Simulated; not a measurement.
Two members of one family (Series SnH3X), computed with an electronic-structure code in the gas phase; def2 core potentials for Sn, no spin–orbit coupling. The two geometries come from different levels. Binding counts from free atoms in the multiplicity of their measured ground term, without zero-point energy. A dash marks a value that wasn't run or was left out as unsound. The structures are stationary points that may keep the symmetry of their start. Remarks come from the PBE and PBE0 runs and from stability tests at other levels; not every state was tested. HOMO above LUMO (over both spins in singlets and doublets, within one spin in higher multiplets; at PBE or PBE0), or a gap under 0.15 eV within one spin, warns that the state may not be the lowest or that an electron is smeared out.

First: Sn(NCO)H3 (singlet, charge 0, r2SCAN-D4/def2-SVP geometry).

```csv
atom,x (Å),y (Å),z (Å)
Sn1,-0.692,0.908,0.225
N2,0.759,-0.495,-0.020
C3,1.231,-1.547,-0.369
O4,1.743,-2.558,-0.690
H5,-1.331,1.220,-1.328
H6,0.129,2.244,0.890
H7,-1.839,0.229,1.292
```

```tsv
level	HOMO (eV)	LUMO (eV)	gap (eV)	vertical IE (eV)	vertical triplet (eV)	binding per atom (eV)
PBE-D4/def2-TZVP	-6.76	-1.48	5.28	10.03	5.55	3.82
r2SCAN-D4/def2-TZVP	-7.06	-1.10	5.96	10.13	5.75	3.68
PBE0-D4/def2-SVP	-7.99	-0.39	7.60	–	–	3.68
PBE0-D4/def2-TZVP	-8.13	-0.71	7.43	10.30	5.96	3.67
CAM-B3LYP-D4/def2-TZVP	-9.49	0.14	9.63	–	–	3.70
```

Remarks: gap within one spin near zero at PBE or PBE0 (+1 doublet), gap within one spin near zero at PBE or PBE0 (triplet).

Second: Sn(CF3)H3 (singlet, charge 0, PBE0-D4/def2-SVP geometry).

```xyz
8

Sn    0.515   -0.312    0.917
C    -0.519    0.314   -0.924
F    -0.099    1.516   -1.342
F    -1.844    0.398   -0.744
F    -0.310   -0.549   -1.927
H    -0.101   -1.844    1.347
H     0.176    0.859    2.111
H     2.182   -0.382    0.562
```

Question: Estimate the same table for the second.

Answer: 
```
                 level  HOMO (eV)  LUMO (eV)  gap (eV)  vertical IE (eV)  vertical triplet (eV)  binding per atom (eV)
      PBE-D4/def2-TZVP      -7.39      -0.98      6.41             10.63                   6.11                   3.33
   r2SCAN-D4/def2-TZVP      -7.70      -0.62      7.08             10.78                   6.22                   3.24
      PBE0-D4/def2-SVP      -8.70       0.01      8.71                 –                      –                   3.25
     PBE0-D4/def2-TZVP      -8.81      -0.25      8.56             10.99                   6.42                   3.21
CAM-B3LYP-D4/def2-TZVP     -10.23       0.53     10.76                 –                      –                   3.25
```

Remarks: gap within one spin near zero at PBE or PBE0 (+1 doublet).

Wall times: PBE0-D4/def2-SVP single point (2 runs, 7 to 8 atoms), 0.95 to 1.3 s each on 2 to 4 threads; CAM-B3LYP-D4/def2-TZVP single point (2 runs, 7 to 8 atoms), 2 to 2.3 s each on 2 to 4 threads; PBE-D4/def2-TZVP single point (6 runs, 7 to 8 atoms), 1.2 to 7 s each on 2 to 4 threads; PBE0-D4/def2-TZVP single point (6 runs, 7 to 8 atoms), 1.7 to 12 s each on 2 to 4 threads; r2SCAN-D4/def2-TZVP single point (6 runs, 7 to 8 atoms), 2.1 to 15 s each on 2 to 4 threads; PBE0-D4/def2-SVP relaxation (8 atoms), 10 s on 4 threads; r2SCAN-D4/def2-SVP relaxation (7 atoms), 32 s on 2 threads. They ran on AMD EPYC 7B13 or AMD EPYC 7R13. Launch command of the longest: `dft run in.yaml --threads 2 --pin off --events-out ev --progress --plain --max-ram 32768MiB --backend cpu`. This isn't a like-for-like benchmark. The hosts were shared, so the times are rough. The program was a development build.
